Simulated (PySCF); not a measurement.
Species: C8H16.
InChI=1S/C8H16/c1-7-4-3-5-8(2)6-7/h7-8H,3-6H2,1-2H3/t7-,8-/m1/s1

The closed-shell ground state was solved at several levels (PySCF, density fitting, gas phase, non-relativistic). Geometry: PBE0-D3(BJ)/def2-SVP, one conformer, isolated molecule.

| level | basis functions | total energy (Eh) | HOMO (eV) | LUMO (eV) | gap (eV) | dipole (D) |
| --- | --- | --- | --- | --- | --- | --- |
| PBE0/pcSseg-1 | 216 | -314.0757 | -8.17 | 1.35 | 9.52 | 0.09 |
| CAM-B3LYP/def2-SVPD | 288 | -314.1014 | -9.55 | 1.36 | 10.91 | 0.10 |

Task: Estimate the row for PBE/pcSseg-1, a basis of 216 functions; the other rows only guide the guess.

Result: Total energy -314.0132 Eh, HOMO -6.86 eV, LUMO 0.51 eV, gap 7.37 eV, dipole 0.10 D.

Task: Over all these levels, which gives the widest orbital gap and which the narrowest?

Result: CAM-B3LYP/def2-SVPD (range-separated hybrid) has the widest, 10.91 eV, and PBE/pcSseg-1 (GGA) the narrowest, 7.37 eV. Functional and basis both differ between the two, so the spread mixes both effects.

Task: How far do the dipole and the HOMO energy spread over the levels?

Result: The dipole runs from 0.09 to 0.10 D (mean 0.10 D) and the HOMO from -9.55 to -6.86 eV.

Wall times with 24 atoms in the input: PBE0/pcSseg-1 NMR shielding, 51 s; PBE/pcSseg-1 NMR shielding, 62 s; TDDFT CAM-B3LYP/def2-SVPD, 11 min. They ran on one thread (processor not recorded). The times give a sense of scale, and aren't a controlled comparison.
